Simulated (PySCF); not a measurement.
C3H12N2OSn (SMILES CC[O][Sn]([CH3])([NH2])[NH2]), singlet, at a GFN2-xTB geometry (such geometries of metal compounds can be far from the true shape) (all electrons, no relativity), with bond 8-1 at 1.4 times its length.

Here is a job for PySCF.
```python
from pyscf import gto, scf, mcscf
import numpy

mol = gto.M(
    atom='''
C    -3.519880    0.607370    0.920188
C    -2.442480   -0.013853    0.042745
O    -1.224749    0.613804    0.327400
Sn    0.610563   -0.054160   -0.113437
C     1.808547    1.738360    0.177391
N     1.174332   -1.540771    1.160089
N     0.460902   -1.025550   -1.911965
H    -4.869655   -0.024320    0.613937
H    -3.570335    1.676422    0.733595
H    -3.277421    0.451815    1.967978
H    -2.699885    0.124044   -1.014194
H    -2.392170   -1.093158    0.234527
H     2.763056    1.454695    0.602737
H     1.280235    2.398383    0.853416
H     1.962892    2.237692   -0.772316
H     0.753553   -2.429572    0.910554
H     0.888189   -1.348316    2.113930
H     0.184160   -0.408333   -2.667210
H     1.337827   -1.449274   -2.190611
''',
    basis='sto-3g',
    charge=0,
    spin=0,
    verbose=4,
)

mf = scf.RHF(mol)
mf.kernel()
mc = mcscf.CASSCF(mf, 3, 2)
mc.fix_spin_(ss=0.0)
mc = mc.state_average_([0.5, 0.5])
mc.kernel()
```

Q: Give the SCF-reference Mulliken (on the basis functions themselves) charges in atom order at the level SA2-CASSCF(2,3)/STO-3G run with PySCF.

A: C1 -0.11, C2 0.01, O3 -0.46, Sn4 1.29, C5 -0.38, N6 -0.60, N7 -0.59, H8 -0.01, H9 0.06, H10 0.06, H11 0.04, H12 0.03, H13 0.05, H14 0.06, H15 0.05, H16 0.13, H17 0.13, H18 0.13, H19 0.13

Q: Estimate the number of basis functions that SA2-CASSCF(2,3)/STO-3G returns for this input.

A: 69

Q: What total energy of the lowest state does SA2-CASSCF(2,3)/STO-3G give?

A: -6263.783932 Ha

Q: Give the SCF-reference dipole moment at the level SA2-CASSCF(2,3)/STO-3G.

A: 1.48 D

Q: Give the SCF-reference HOMO-LUMO gap at the level SA2-CASSCF(2,3)/STO-3G.

A: 16.76 eV

Q: Predict the SCF-reference HOMO energy from SA2-CASSCF(2,3)/STO-3G.

A: -7.50 eV
